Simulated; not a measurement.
Reactions of `COB(Br)Br`.

Isolated molecules relaxed with PBE0-D4/def2-TZVP; ΔE leaves out vibrations. CCSD(T)/CBS is the MP2 limit (def2-TZVPP, def2-QZVPP) plus CCSD(T) − MP2 in def2-TZVPP, frozen cores. This one scheme is used for every species. DFT in def2-TZVPP. Triplets are unrestricted, without spin–orbit coupling. For Br outer-core shells are correlated without core-valence functions, which leaves a few kJ/mol of doubt a bond. Scalar relativity is left out up to krypton. One conformer a species, not always the lowest.

```tsv
reaction	PBE0-D4 (eV)	ωB97X-V (eV)	ωB97M-V (eV)	CCSD(T)/CBS(def2) (eV)
`COB(Br)Br` + HBr → `BrB(Br)Br` + CH₃OH	0.72	0.79	0.80	0.73
`COB(Br)Br` + H₂O → `OB(Br)Br` + CH₃OH	0.06	0.06	0.06	0.12
`COB(Br)Br` → `BrBBr` + `C=O`	2.62	2.54	2.54	2.50
`COB(Br)Br` + NH₃ → `COB(N)Br` + HBr	-0.40	-0.43	-0.44	-0.36
`COB(Br)Br` → `[CH2]` (triplet) + `OB(Br)Br`	3.97	4.14	4.03	4.00
`COB(Br)Br` + H₂S → `COB(S)Br` + HBr	0.04	0.05	0.06	0.08
`COB(Br)Br` + NH₃ → `NB(Br)Br` + CH₃OH	0.08	0.10	0.10	0.13
```

Largest T1 diagnostic: 0.015, for `C=O`.

Wall-clock times of runs on species here (2 to 10 atoms): PBE0-D4/def2-TZVPP single point (14 runs), 0.2 to 4.9 s each; PBE0-D4/def2-TZVP vibrational analysis (13 runs), 0.8 s to 3 min each. They ran on 2 to 4 threads of various AMD EPYC, Arm Neoverse and Intel Xeon processors (where recorded). Some hosts were shared, and the program was a development build.
